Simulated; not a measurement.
Program: an electronic-structure code. Geometries: PBE0-D4/def2-TZVP. ΔE: electronic, gas phase. CCSD(T)/CBS adds triple-zeta CCSD(T) − MP2 to the extrapolated MP2 energy (def2 sets, frozen cores). DFT in def2-TZVPP. Each species was taken in one conformer, which may not be the lowest. Close contacts that the SMILES don't draw, and that count in the energies: Cl···B 2.08 Å in `BC(C)(F)Cl`.

`BB(C)[SiH2]F` + `CC(F)(F)Cl` → `BC(C)(F)Cl` + `CB(F)[SiH2]F`  (formal exchange of groups at a B–B bond)

CCSD(T)/CBS gives -196.2 kJ/mol.

Question: Another level gave -197.4 kJ/mol. Which?
A. PBE-D4/def2-TZVPP
B. MP2/def2-TZVPP
C. B2PLYP/def2-TZVPP
D. ωB97X-V/def2-TZVPP

Answer: C. B2PLYP -197.4, PBE-D4 -190.2, MP2/def2-TZVPP -206.5, ωB97X-V -183.9 kJ/mol.

Largest T1 diagnostic among the species: 0.013.

In def2-TZVPP, CCSD(T) changes the Hartree–Fock value by −18.5 kJ/mol (the triples alone add −4.9 kJ/mol) and MP2 changes it by −29.1 kJ/mol.

CCSD(T)/CBS has its own doubt, a few kJ/mol and more with outer-core shells, so smaller differences from it don't rank the levels.

Wall times of runs on species here (8 to 12 atoms): PBE-D4/def2-TZVPP single point (4 runs), 1.4 to 2.5 s each; PBE0-D4/def2-TZVP vibrational analysis (2 runs), 76 s to 2.3 min each. They ran on 4 threads of various Arm Neoverse and Intel Xeon processors (where recorded). Some hosts were shared with other jobs. The program was a development build.
